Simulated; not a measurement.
The rutherfordium ion Rf4+, configuration [Xe] 4f14 5d10 5f14 6s1 6p6 7p1 (not the ground configuration).

Calculated with a radial shooting solver on a logarithmic mesh with Libxc functionals: scalar-relativistic Kohn-Sham, r2SCAN, spin-unpolarised, spherical densities, finite nucleus; meta-GGA in the generalised Kohn-Sham scheme; Fermi nuclear charge, rms radius 5.95 fm (estimated from 0.836 A^(1/3) + 0.57 fm).

Energy parts (eV):
part                       energy
total                 -1046534.11
kinetic                1309016.96
electron-nucleus      -2716501.36
Hartree                 377029.08
exchange-correlation    -16078.79

Orbitals (lengths in bohr, moments of r in powers of bohr; r(90%) holds 90 % of the orbital's charge):
orbital	occ.	eigenvalue (eV)	<r>	r(90%)	<r^4>
1s	2	-157857.8	0.01124	0.0211	9.869e-08
2s	2	-31100.79	0.04711	0.0741	0.00001262
2p	6	-24512.81	0.04576	0.0752	0.00001339
3s	2	-8203.242	0.1221	0.180	0.0004442
3p	6	-6418.457	0.1294	0.194	0.0005949
3d	10	-5155.053	0.1187	0.184	0.0004709
4s	2	-2279.862	0.2614	0.373	0.008460
4p	6	-1698.835	0.2872	0.414	0.01269
4d	10	-1214.908	0.2967	0.437	0.01554
4f	14	-739.1140	0.2851	0.435	0.01516
5s	2	-577.5521	0.5272	0.742	0.1342
5p	6	-390.3320	0.6008	0.852	0.2321
5d	10	-220.9207	0.6880	0.996	0.4299
6s	1	-125.4724	1.130	1.60	2.860
6p	6	-79.1785	1.392	1.98	6.765
5f	14	-65.2968	0.9131	1.42	1.791
6d	0	-40.3326	1.932	2.84	27.47
7s	0	-38.6499	2.557	3.60	73.01
7p	1	-28.4745	3.176	4.42	168.5
6f	0	-17.6315	3.571	5.17	299.4

The highest occupied level is 7p at -28.474 eV. The configuration is held as typed, so some empty levels lie below it. The density falls to 0.001 e/bohr^3 at r = 4.16 bohr. Summed over all electrons, <r^2> = 51.17 bohr^2, which gives a Langevin (diamagnetic) susceptibility term of -40.5 x 10^-6 cm^3/mol.

Cost: the calculation behind this needed 0.24 s of wall time on one thread of Arm Neoverse N1. The host was shared with other jobs, which can slow a run.
